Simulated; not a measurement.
Nudged elastic band run: H₁₁N₃O₂Si₂

The input (input.yaml):

```yaml
crystal:
  periodic: [false, false, false]
  atoms:
    - { symbol: Si, position_ang: [-0.311129, -0.147315, 0.02074] }
    - { symbol: O, position_ang: [-0.722514, -0.686951, 1.547901] }
    - { symbol: Si, position_ang: [-1.323895, 0.108605, 2.870136] }
    - { symbol: H, position_ang: [-2.801157, 0.271521, 2.765008] }
    - { symbol: H, position_ang: [-1.022026, -0.704378, 4.07614] }
    - { symbol: H, position_ang: [-0.720695, 1.460013, 3.031106] }
    - { symbol: "N", position_ang: [1.33055, 0.333501, 0.030933] }
    - { symbol: H, position_ang: [1.983713, -0.406319, 0.281079] }
    - { symbol: H, position_ang: [1.680728, 0.910955, -0.723093] }
    - { symbol: "N", position_ang: [-1.207097, 1.221022, -0.519532] }
    - { symbol: H, position_ang: [-2.175572, 1.133523, -0.79779] }
    - { symbol: H, position_ang: [-1.012506, 2.138694, -0.137756] }
    - { symbol: "N", position_ang: [-0.652868, -1.580546, -0.912873] }
    - { symbol: H, position_ang: [-1.478983, -2.114224, -0.663842] }
    - { symbol: H, position_ang: [-0.559112, -1.524791, -1.921259] }
    - { symbol: O, position_ang: [1.703339, -2.608004, 0.633201] }
    - { symbol: H, position_ang: [0.98019, -2.552779, -0.026595] }
    - { symbol: H, position_ang: [1.220933, -2.539529, 1.471897] }
basis:
  gaussian: { orbitals: "6-31G*" }
hamiltonian:
  xc: b3lyp
  dispersion: d4
neb:
  order_check: false
  images: 5
  f_tol: 0.05
  max_iterations: 60
  final_atoms:
    - { symbol: Si, position_ang: [-0.27517042, -0.85736808, -0.4963776] }
    - { symbol: O, position_ang: [-0.11585048, 1.17174071, 2.17783086] }
    - { symbol: Si, position_ang: [-0.75096027, 0.27004266, 3.4162233] }
    - { symbol: H, position_ang: [-2.10596625, -0.26935899, 3.11395778] }
    - { symbol: H, position_ang: [0.1359968, -0.87481091, 3.78481553] }
    - { symbol: H, position_ang: [-0.88083634, 1.15669254, 4.60617803] }
    - { symbol: "N", position_ang: [1.2338242, -0.22589016, 0.13813433] }
    - { symbol: H, position_ang: [1.94415384, -0.8966621, 0.4146131] }
    - { symbol: H, position_ang: [1.66527325, 0.51669231, -0.40438743] }
    - { symbol: "N", position_ang: [-1.22030866, 0.55771577, -0.67830629] }
    - { symbol: H, position_ang: [-2.09006256, 0.52304685, -1.1944605] }
    - { symbol: H, position_ang: [-1.295291, 1.15378234, 0.14266468] }
    - { symbol: "N", position_ang: [-0.05828713, -1.78827932, -1.93618201] }
    - { symbol: H, position_ang: [-0.81184175, -2.39111942, -2.24668164] }
    - { symbol: H, position_ang: [0.403723, -1.36501371, -2.73275152] }
    - { symbol: O, position_ang: [-0.90412746, -1.9018254, 0.63881337] }
    - { symbol: H, position_ang: [-0.45486651, -2.75511704, 0.71919802] }
    - { symbol: H, position_ang: [0.49249674, 0.68872994, 1.56211896] }
  initial_path:
    images:
      - { positions_ang: [[-0.311129, -0.147315, 0.02074], [-0.722514, -0.686951, 1.547901], [-1.323895, 0.108605, 2.870136], [-2.801157, 0.271521, 2.765008], [-1.022026, -0.704378, 4.07614], [-0.720695, 1.460013, 3.031106], [1.33055, 0.333501, 0.030933], [1.983713, -0.406319, 0.281079], [1.680728, 0.910955, -0.723093], [-1.207097, 1.221022, -0.519532], [-2.175572, 1.133523, -0.79779], [-1.012506, 2.138694, -0.137756], [-0.652868, -1.580546, -0.912873], [-1.478983, -2.114224, -0.663842], [-0.559112, -1.524791, -1.921259], [1.703339, -2.608004, 0.633201], [0.98019, -2.552779, -0.026595], [1.220933, -2.539529, 1.471897]] }
      - { positions_ang: [[-0.21125671, -0.09839827, 0.01197592], [-0.48563536, -0.44887758, 1.7066863], [-1.32081639, -0.06205958, 2.91129669], [-2.60568839, -0.24342366, 2.59070966], [-0.95802449, -0.83967127, 4.10929624], [-1.15814108, 1.23955972, 3.15631926], [1.45510117, 0.23563862, -0.18336299], [2.06525228, -0.55952739, -0.07266592], [1.84686397, 0.93041768, -0.74767216], [-1.10822251, 1.29772045, -0.55694724], [-2.09322932, 1.2100721, -0.83635396], [-0.81378535, 2.22085875, -0.33017195], [-0.71059177, -1.55956499, -0.80559983], [-1.43379713, -2.12265888, -0.4112463], [-0.63390169, -1.60982484, -1.81988798], [1.39356395, -2.30490225, 0.636212], [0.70703288, -2.52373727, 0.11760908], [0.97717494, -2.04862335, 1.54920417]] }
      - { positions_ang: [[-0.11138441, -0.04948153, 0.00321184], [-0.24875672, -0.21080416, 1.86547159], [-1.31773777, -0.23272416, 2.95245738], [-2.41021978, -0.75836832, 2.41641133], [-0.89402297, -0.97496454, 4.14245248], [-1.59558717, 1.01910643, 3.28153252], [1.57965234, 0.13777625, -0.39765898], [2.14679156, -0.71273577, -0.42641083], [2.01299993, 0.94988035, -0.77225131], [-1.00934802, 1.3744189, -0.59436248], [-2.01088664, 1.2866212, -0.87491792], [-0.61506469, 2.3030235, -0.5225879], [-0.76831553, -1.53858399, -0.69832665], [-1.38861127, -2.13109375, -0.1586506], [-0.70869138, -1.69485869, -1.71851696], [1.08378889, -2.0018005, 0.639223], [0.43387576, -2.49469553, 0.26181315], [0.73341688, -1.55771769, 1.62651135]] }
      - { positions_ang: [[-0.01151212, -0.0005648, -0.00555225], [-0.01187809, 0.02726926, 2.02425689], [-1.31465916, -0.40338874, 2.99361807], [-2.21475117, -1.27331298, 2.24211299], [-0.83002146, -1.11025781, 4.17560871], [-2.03303325, 0.79865315, 3.40674578], [1.70420351, 0.03991387, -0.61195497], [2.22833084, -0.86594416, -0.78015575], [2.1791359, 0.96934303, -0.79683047], [-0.91047353, 1.45111736, -0.63177773], [-1.92854396, 1.3631703, -0.91348188], [-0.41634404, 2.38518825, -0.71500385], [-0.8260393, -1.51760298, -0.59105348], [-1.3434254, -2.13952863, 0.0939451], [-0.78348106, -1.77989253, -1.61714594], [0.77401384, -1.69869875, 0.642234], [0.16071864, -2.4656538, 0.40601723], [0.48965881, -1.06681204, 1.70381852]] }
      - { positions_ang: [[-0.09939822, -0.28616589, -0.1691607], [-0.04653555, 0.40875975, 2.07544821], [-1.12675953, -0.1789116, 3.13448648], [-2.17848953, -0.93866165, 2.53272792], [-0.50801537, -1.03177551, 4.04534432], [-1.64896762, 0.91799961, 3.80655653], [1.54741041, -0.04868747, -0.3619252], [2.13360517, -0.87618348, -0.38189946], [2.00784835, 0.81845946, -0.66601612], [-1.01375191, 1.15331683, -0.64728725], [-1.9823835, 1.08312915, -1.00714142], [-0.70932636, 1.97471962, -0.42911434], [-0.57012191, -1.60782843, -1.03942966], [-1.16623085, -2.22339222, -0.68626381], [-0.38774638, -1.64159959, -1.98901446], [0.21463341, -1.76640764, 0.64109379], [-0.04447641, -2.56214155, 0.51041082], [0.49060479, -0.48163138, 1.65658534]] }
      - { positions_ang: [[-0.18728432, -0.57176699, -0.33276915], [-0.08119301, 0.79025023, 2.12663954], [-0.9388599, 0.04556553, 3.27535489], [-2.14222789, -0.60401032, 2.82334285], [-0.18600929, -0.95329321, 3.91507993], [-1.26490198, 1.03734607, 4.20636728], [1.3906173, -0.13728882, -0.11189543], [2.0388795, -0.88642279, 0.01635682], [1.8365608, 0.66757588, -0.53520177], [-1.11703028, 0.8555163, -0.66279677], [-2.03622303, 0.803088, -1.10080096], [-1.00230868, 1.56425098, -0.14322483], [-0.31420452, -1.69805387, -1.48780583], [-0.9890363, -2.30725582, -1.46647273], [0.00798831, -1.50330665, -2.36088299], [-0.34474702, -1.83411652, 0.63995358], [-0.24967146, -2.65862929, 0.61480442], [0.49155077, 0.10354928, 1.60935215]] }
      - { positions_ang: [[-0.27517042, -0.85736808, -0.4963776], [-0.11585048, 1.17174071, 2.17783086], [-0.75096027, 0.27004266, 3.4162233], [-2.10596625, -0.26935899, 3.11395778], [0.1359968, -0.87481091, 3.78481553], [-0.88083634, 1.15669254, 4.60617803], [1.2338242, -0.22589016, 0.13813433], [1.94415384, -0.8966621, 0.4146131], [1.66527325, 0.51669231, -0.40438743], [-1.22030866, 0.55771577, -0.67830629], [-2.09006256, 0.52304685, -1.1944605], [-1.295291, 1.15378234, 0.14266468], [-0.05828713, -1.78827932, -1.93618201], [-0.81184175, -2.39111942, -2.24668164], [0.403723, -1.36501371, -2.73275152], [-0.90412746, -1.9018254, 0.63881337], [-0.45486651, -2.75511704, 0.71919802], [0.49249674, 0.68872994, 1.56211896]] }
```

Launched with:

```bash
$ dft run input.yaml --threads 4 --pin off --max-ram 5120MiB --backend cpu --events-out ev --progress --plain --runs-dir out
```

Output, in part (warnings, iteration lines):

```
NEB end point (image 0): max|allowed force component| = 2.727e-2 eV/Å (the criterion of neb.relax_end_points is 1.000e-2)
NEB end point (image 6): max|allowed force component| = 1.036e-2 eV/Å (the criterion of neb.relax_end_points is 1.000e-2)
NEB iter   1: max|band force component| = 1.185e1 eV/Å  barrier→ = 7.2364 eV  barrier← = 7.0800 eV  Δτ_max = 0.2000 Å  (193 SCF iters)
NEB iter   2: max|band force component| = 4.439e0 eV/Å  barrier→ = 3.3475 eV  barrier← = 3.1911 eV  Δτ_max = 0.1994 Å  (151 SCF iters)
NEB iter   3: max|band force component| = 2.097e0 eV/Å  barrier→ = 2.7024 eV  barrier← = 2.5460 eV  Δτ_max = 0.2000 Å  (143 SCF iters)
NEB iter   4: max|band force component| = 1.585e0 eV/Å  barrier→ = 2.5423 eV  barrier← = 2.3859 eV  Δτ_max = 0.2000 Å  (143 SCF iters)
NEB iter   5: max|band force component| = 4.140e0 eV/Å  barrier→ = 2.3240 eV  barrier← = 2.1676 eV  Δτ_max = 0.1017 Å  (149 SCF iters)
NEB iter   6: max|band force component| = 1.264e0 eV/Å  barrier→ = 1.8700 eV  barrier← = 1.7135 eV  Δτ_max = 0.2000 Å  (143 SCF iters)
NEB iter   7: max|band force component| = 1.414e0 eV/Å  barrier→ = 1.2380 eV  barrier← = 1.0816 eV  Δτ_max = 0.0999 Å  (146 SCF iters)
NEB iter   8: max|band force component| = 7.956e-1 eV/Å  barrier→ = 1.2006 eV  barrier← = 1.0442 eV  CI = image 2  Δτ_max = 0.1997 Å  (143 SCF iters)
NEB iter   9: max|band force component| = 7.465e-1 eV/Å  barrier→ = 1.2714 eV  barrier← = 1.1149 eV  CI = image 2  Δτ_max = 0.1996 Å  (141 SCF iters)
NEB iter  10: max|band force component| = 9.509e-1 eV/Å  barrier→ = 1.4003 eV  barrier← = 1.2439 eV  CI = image 2  Δτ_max = 0.1010 Å  (141 SCF iters)
NEB iter  11: max|band force component| = 1.152e0 eV/Å  barrier→ = 1.5474 eV  barrier← = 1.3909 eV  CI = image 2  Δτ_max = 0.1021 Å  (142 SCF iters)
NEB iter  12: max|band force component| = 8.463e-1 eV/Å  barrier→ = 1.6931 eV  barrier← = 1.5367 eV  CI = image 2  Δτ_max = 0.2000 Å  (141 SCF iters)
NEB iter  13: max|band force component| = 1.721e0 eV/Å  barrier→ = 1.7461 eV  barrier← = 1.5896 eV  CI = image 2  Δτ_max = 0.1005 Å  (145 SCF iters)
NEB iter  14: max|band force component| = 1.077e0 eV/Å  barrier→ = 1.6896 eV  barrier← = 1.5331 eV  CI = image 2  Δτ_max = 0.2000 Å  (141 SCF iters)
NEB iter  15: max|band force component| = 4.239e-1 eV/Å  barrier→ = 1.6183 eV  barrier← = 1.4618 eV  CI = image 2  Δτ_max = 0.2000 Å  (142 SCF iters)
NEB iter  16: max|band force component| = 8.230e-1 eV/Å  barrier→ = 1.6417 eV  barrier← = 1.4853 eV  CI = image 2  Δτ_max = 0.1024 Å  (142 SCF iters)
NEB iter  17: max|band force component| = 5.123e-1 eV/Å  barrier→ = 1.5959 eV  barrier← = 1.4395 eV  CI = image 2  Δτ_max = 0.2000 Å  (143 SCF iters)
NEB iter  18: max|band force component| = 4.263e-1 eV/Å  barrier→ = 1.5503 eV  barrier← = 1.3939 eV  CI = image 2  Δτ_max = 0.2000 Å  (139 SCF iters)
NEB iter  19: max|band force component| = 2.869e-1 eV/Å  barrier→ = 1.5288 eV  barrier← = 1.3724 eV  CI = image 2  Δτ_max = 0.2000 Å  (141 SCF iters)
NEB iter  20: max|band force component| = 7.769e-1 eV/Å  barrier→ = 1.5115 eV  barrier← = 1.3551 eV  CI = image 2  Δτ_max = 0.1004 Å  (140 SCF iters)
NEB iter  21: max|band force component| = 2.289e-1 eV/Å  barrier→ = 1.5027 eV  barrier← = 1.3463 eV  CI = image 2  Δτ_max = 0.1377 Å  (138 SCF iters)
NEB iter  22: max|band force component| = 2.383e-1 eV/Å  barrier→ = 1.4970 eV  barrier← = 1.3405 eV  CI = image 2  Δτ_max = 0.0692 Å  (146 SCF iters)
NEB iter  23: max|band force component| = 1.327e-1 eV/Å  barrier→ = 1.4902 eV  barrier← = 1.3337 eV  CI = image 2  Δτ_max = 0.0689 Å  (144 SCF iters)
NEB iter  24: max|band force component| = 1.030e-1 eV/Å  barrier→ = 1.4836 eV  barrier← = 1.3271 eV  CI = image 2  Δτ_max = 0.0693 Å  (144 SCF iters)
NEB iter  25: max|band force component| = 2.477e-1 eV/Å  barrier→ = 1.4769 eV  barrier← = 1.3205 eV  CI = image 2  Δτ_max = 0.0346 Å  (145 SCF iters)
NEB iter  26: max|band force component| = 1.104e-1 eV/Å  barrier→ = 1.4732 eV  barrier← = 1.3168 eV  CI = image 2  Δτ_max = 0.0692 Å  (146 SCF iters)
NEB iter  27: max|band force component| = 3.722e-1 eV/Å  barrier→ = 1.4651 eV  barrier← = 1.3086 eV  CI = image 2  Δτ_max = 0.0350 Å  (142 SCF iters)
NEB iter  28: max|band force component| = 1.204e-1 eV/Å  barrier→ = 1.4607 eV  barrier← = 1.3042 eV  CI = image 2  Δτ_max = 0.0692 Å  (146 SCF iters)
NEB iter  29: max|band force component| = 1.204e-1 eV/Å  barrier→ = 1.4518 eV  barrier← = 1.2954 eV  CI = image 2  Δτ_max = 0.0696 Å  (143 SCF iters)
NEB iter  30: max|band force component| = 1.295e-1 eV/Å  barrier→ = 1.4436 eV  barrier← = 1.2871 eV  CI = image 2  Δτ_max = 0.0692 Å  (144 SCF iters)
NEB iter  31: max|band force component| = 1.246e-1 eV/Å  barrier→ = 1.4364 eV  barrier← = 1.2800 eV  CI = image 2  Δτ_max = 0.0687 Å  (146 SCF iters)
NEB iter  32: max|band force component| = 2.074e-1 eV/Å  barrier→ = 1.4298 eV  barrier← = 1.2733 eV  CI = image 2  Δτ_max = 0.0347 Å  (147 SCF iters)
NEB iter  33: max|band force component| = 2.362e-1 eV/Å  barrier→ = 1.4239 eV  barrier← = 1.2674 eV  CI = image 2  Δτ_max = 0.0695 Å  (147 SCF iters)
NEB iter  34: max|band force component| = 1.863e-1 eV/Å  barrier→ = 1.4108 eV  barrier← = 1.2544 eV  CI = image 2  Δτ_max = 0.0691 Å  (142 SCF iters)
NEB iter  35: max|band force component| = 1.704e-1 eV/Å  barrier→ = 1.4087 eV  barrier← = 1.2523 eV  CI = image 2  Δτ_max = 0.0697 Å  (138 SCF iters)
NEB iter  36: max|band force component| = 1.669e-1 eV/Å  barrier→ = 1.4157 eV  barrier← = 1.2592 eV  CI = image 2  Δτ_max = 0.0695 Å  (143 SCF iters)
NEB iter  37: max|band force component| = 2.924e-1 eV/Å  barrier→ = 1.4344 eV  barrier← = 1.2779 eV  CI = image 2  Δτ_max = 0.0347 Å  (146 SCF iters)
NEB iter  38: max|band force component| = 3.519e-1 eV/Å  barrier→ = 1.4447 eV  barrier← = 1.2882 eV  CI = image 2  Δτ_max = 0.0345 Å  (141 SCF iters)
NEB iter  39: max|band force component| = 3.675e-1 eV/Å  barrier→ = 1.4497 eV  barrier← = 1.2933 eV  CI = image 2  Δτ_max = 0.0694 Å  (143 SCF iters)
NEB iter  40: max|band force component| = 3.215e-1 eV/Å  barrier→ = 1.4493 eV  barrier← = 1.2929 eV  CI = image 2  Δτ_max = 0.1379 Å  (143 SCF iters)
NEB iter  41: max|band force component| = 4.076e-1 eV/Å  barrier→ = 1.4403 eV  barrier← = 1.2839 eV  CI = image 2  Δτ_max = 0.0693 Å  (139 SCF iters)
NEB iter  42: max|band force component| = 3.021e-1 eV/Å  barrier→ = 1.4394 eV  barrier← = 1.2829 eV  CI = image 2  Δτ_max = 0.0693 Å  (141 SCF iters)
NEB iter  43: max|band force component| = 2.719e-1 eV/Å  barrier→ = 1.4277 eV  barrier← = 1.2712 eV  CI = image 2  Δτ_max = 0.1356 Å  (143 SCF iters)
NEB iter  44: max|band force component| = 2.370e-1 eV/Å  barrier→ = 1.4073 eV  barrier← = 1.2509 eV  CI = image 2  Δτ_max = 0.1391 Å  (144 SCF iters)
NEB iter  45: max|band force component| = 2.921e-1 eV/Å  barrier→ = 1.4157 eV  barrier← = 1.2592 eV  CI = image 2  Δτ_max = 0.1379 Å  (141 SCF iters)
NEB iter  46: max|band force component| = 3.718e-1 eV/Å  barrier→ = 1.4601 eV  barrier← = 1.3036 eV  CI = image 2  Δτ_max = 0.2000 Å  (144 SCF iters)
NEB iter  47: max|band force component| = 5.880e-1 eV/Å  barrier→ = 1.5332 eV  barrier← = 1.3767 eV  CI = image 2  Δτ_max = 0.1005 Å  (142 SCF iters)
NEB iter  48: max|band force component| = 6.698e-1 eV/Å  barrier→ = 1.5285 eV  barrier← = 1.3721 eV  CI = image 2  Δτ_max = 0.1009 Å  (144 SCF iters)
NEB iter  49: max|band force component| = 5.721e-1 eV/Å  barrier→ = 1.4479 eV  barrier← = 1.2914 eV  CI = image 2  Δτ_max = 0.1007 Å  (144 SCF iters)
NEB iter  50: max|band force component| = 5.088e-1 eV/Å  barrier→ = 1.4175 eV  barrier← = 1.2611 eV  CI = image 2  Δτ_max = 0.1675 Å  (143 SCF iters)
NEB iter  51: max|band force component| = 4.811e-1 eV/Å  barrier→ = 1.3037 eV  barrier← = 1.1472 eV  CI = image 2  Δτ_max = 0.0844 Å  (140 SCF iters)
NEB iter  52: max|band force component| = 4.587e-1 eV/Å  barrier→ = 1.2546 eV  barrier← = 1.0981 eV  CI = image 2  Δτ_max = 0.1671 Å  (143 SCF iters)
NEB iter  53: max|band force component| = 4.153e-1 eV/Å  barrier→ = 1.2882 eV  barrier← = 1.1318 eV  CI = image 2  Δτ_max = 0.0839 Å  (140 SCF iters)
NEB iter  54: max|band force component| = 4.214e-1 eV/Å  barrier→ = 1.2537 eV  barrier← = 1.0972 eV  CI = image 2  Δτ_max = 0.1676 Å  (138 SCF iters)
NEB iter  55: max|band force component| = 4.938e-1 eV/Å  barrier→ = 1.1739 eV  barrier← = 1.0175 eV  CI = image 2  Δτ_max = 0.2000 Å  (142 SCF iters)
NEB iter  56: max|band force component| = 5.272e-1 eV/Å  barrier→ = 1.0344 eV  barrier← = 0.8780 eV  CI = image 2  Δτ_max = 0.2000 Å  (140 SCF iters)
NEB iter  57: max|band force component| = 5.289e-1 eV/Å  barrier→ = 0.8958 eV  barrier← = 0.7394 eV  CI = image 2  Δτ_max = 0.2000 Å  (141 SCF iters)
NEB iter  58: max|band force component| = 5.317e-1 eV/Å  barrier→ = 0.7729 eV  barrier← = 0.6165 eV  CI = image 2  Δτ_max = 0.1999 Å  (139 SCF iters)
NEB iter  59: max|band force component| = 5.678e-1 eV/Å  barrier→ = 0.6005 eV  barrier← = 0.4441 eV  CI = image 2  Δτ_max = 0.1007 Å  (139 SCF iters)
NEB iter  60: max|band force component| = 5.122e-1 eV/Å  barrier→ = 0.5675 eV  barrier← = 0.4110 eV  CI = image 2  Δτ_max = 0.2000 Å  (143 SCF iters)
Error: NEB band did not converge after 60 iterations: max|band force component| = 5.12e-1 eV/Å (threshold 5.0e-2); raise `neb.max_iterations` in a new run, which can start from the last band evaluated (`neb.initial_path`, with `crystal.atoms` and `neb.final_atoms` set to its first and last images), …
```

It did not converge within its limit. The band didn't meet its force threshold, so its energies are provisional: the largest band force was still 0.51 eV/Å, and over the last iterations the top moved between 0.57 and 0.77 eV. Neighbouring images lie up to 4.2 Å apart, so the band is torn or far too coarse. Inner images lie below an end point, which means an intermediate or an end that isn't the lowest structure nearby. The orbitals stay closed-shell, which can raise the energy where a bond breaks towards radicals; this wasn't checked here.

Final band (atoms are numbered from 1 in the order of the input):

```
image  path coordinate (Å)  energy (kJ/mol)  Si1–O2 (Å)  O16–H18 (Å)  Si1–O16 (Å)
    0                 0.00              0.0        1.67         0.97         3.24
    1                 2.83             47.3        1.71         0.98         2.73
    2                 5.66             54.8        2.92         1.81         1.71
    3                 9.85             22.7        3.84         1.77         1.69
    4                14.04             11.3        3.60         1.78         1.70
    5                18.22             18.4        3.55         1.76         1.70
    6                22.40             15.1        3.36         3.08         1.67
```

Time of the run: 16 min on 4 threads of Arm Neoverse V2, on a shared host, peak memory 0.43 GiB.
